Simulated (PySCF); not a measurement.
Ionisation energies (eV) were calculated with PySCF 2.14 by UHF, PBE, MP2 (valence), in another order, as differences of total energies without spin-orbit coupling. The measured values are between term centres (NIST).

```csv
species,measured,A,B,C
"B⁺ (cc-pVDZ-DK, spin-free X2C)",25.155,24.378,24.659,23.494
"Cl⁺ (cc-pV(D+d)Z, non-relativistic)",23.771,23.013,23.841,22.562
"Tc (cc-pVDZ-PP with ECP28MDF, ECP)",7.119,6.562,6.945,5.583
"Sm (cc-pVDZ-X2C, spin-free X2C)",5.626,5.484,5.618,4.591
"Eu (cc-pVDZ-X2C, spin-free X2C)",5.670,5.531,5.666,4.635
"Gd (cc-pVDZ-X2C, spin-free X2C)",6.163,5.925,6.130,4.943
"Yb⁺ (cc-pVDZ-X2C, spin-free X2C)",12.179,12.053,12.408,11.267
"Am (cc-pVDZ-X2C, spin-free X2C)",5.974,5.795,5.826,4.786
```

Which column is which method?

A is MP2 (valence) (mean error -0.36 eV); B is PBE (mean error -0.07 eV); C is UHF (mean error -1.22 eV). Valence MP2 in a finite basis recovers only part of the missing correlation, so it stays below experiment on average. PBE, with gradient corrections, lies close to experiment on average, with errors of both signs. Hartree-Fock lacks the correlation of the electron removed and comes out lowest.
